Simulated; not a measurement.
Reactions of C2H10SiSn, SMILES `C[CH2][SnH2][SiH3]`.

Computed with an electronic-structure code on PBE0-D4/def2-TZVP structures; ΔE is electronic, products minus reactants. CCSD(T)/CBS adds triple-zeta CCSD(T) − MP2 to the extrapolated MP2 energy (def2 sets, frozen cores). This one scheme is used for every species. DFT in def2-TZVPP. B3LYP here is the variant with VWN-RPA as its local correlation; programs differ in this. Triplets are unrestricted, without spin–orbit coupling. def2 core potentials past Kr. For Sn outer-core shells are correlated without core-valence functions, which leaves a few kJ/mol of doubt a bond. Each species was taken in one conformer, which may not be the lowest.

| reaction | PBE-D4 (eV) | B3LYP-D4 (eV) | MP2/CBS(def2) (eV) |
| --- | --- | --- | --- |
| `C[CH2][SnH2][SiH3]` + HCl → `[SiH3][SnH2][CH2]Cl` + CH₄ | 0.12 | 0.11 | 0.16 |
| `C[CH2][SnH2][SiH3]` + `C1CC1` → `[SiH3]C1CC1` + `C[CH2][SnH3]` | 0.37 | 0.31 | 0.30 |
| `C[CH2][SnH2][SiH3]` + `OCS` → `[SiH3]OCS` + `C[CH2][SnH3]` | -0.43 | -0.63 | -0.59 |
| `C[CH2][SnH2][SiH3]` → `[CH3][SnH2][SiH3]` + `[CH2]` (triplet) | 4.47 | 4.32 | 4.55 |
| `C[CH2][SnH2][SiH3]` + `[OH][Sn][OH]` → `[OH][Sn][O][SiH3]` + `C[CH2][SnH3]` | -0.58 | -0.82 | -0.78 |
| `C[CH2][SnH2][SiH3]` + `CC[O][SnH3]` → `CC[O][SnH2][CH3]` + `[CH3][SnH2][SiH3]` | -0.42 | -0.43 | -0.53 |
| `C[CH2][SnH2][SiH3]` + CH₃NH₂ → `C[NH][SnH2][SiH3]` + `CC` | -0.13 | -0.16 | -0.11 |
| `C[CH2][SnH2][SiH3]` + H₂S → `[SiH3][SnH2][SH]` + `CC` | -0.91 | -0.94 | -0.89 |
| `C[CH2][SnH2][SiH3]` + `[CH3][Al]([F])[SH]` → `C[S][Al]([CH3])[F]` + `[CH3][SnH2][SiH3]` | 0.10 | 0.10 | 0.13 |
| `C[CH2][SnH2][SiH3]` + H₂ → `C[CH2][SnH3]` + SiH₄ | 0.19 | 0.07 | 0.19 |

(1) Give the CCSD(T)/CBS values in the same order. (Estimate.)

Largest T1 diagnostic: 0.018, for `[OH][Sn][OH]`.

Answers

(1) The program gave: 0.17, 0.31, -0.57, 4.41, -0.77, -0.49, -0.12, -0.87, 0.13, 0.13 eV.

Wall times of runs on species here (2 to 15 atoms): PBE-D4/def2-TZVPP single point (24 runs), 0.1 to 16 s each on 2 to 4 threads, plus one NVIDIA H100 GPU for 2 of the runs; PBE0-D4/def2-TZVP vibrational analysis (20 runs), 0.15 s to 5.4 min each on 2 to 4 threads. They ran on various AMD EPYC, Arm Neoverse and Intel Xeon processors (where recorded). Some hosts and some GPUs were shared with other jobs. The program was a development build.
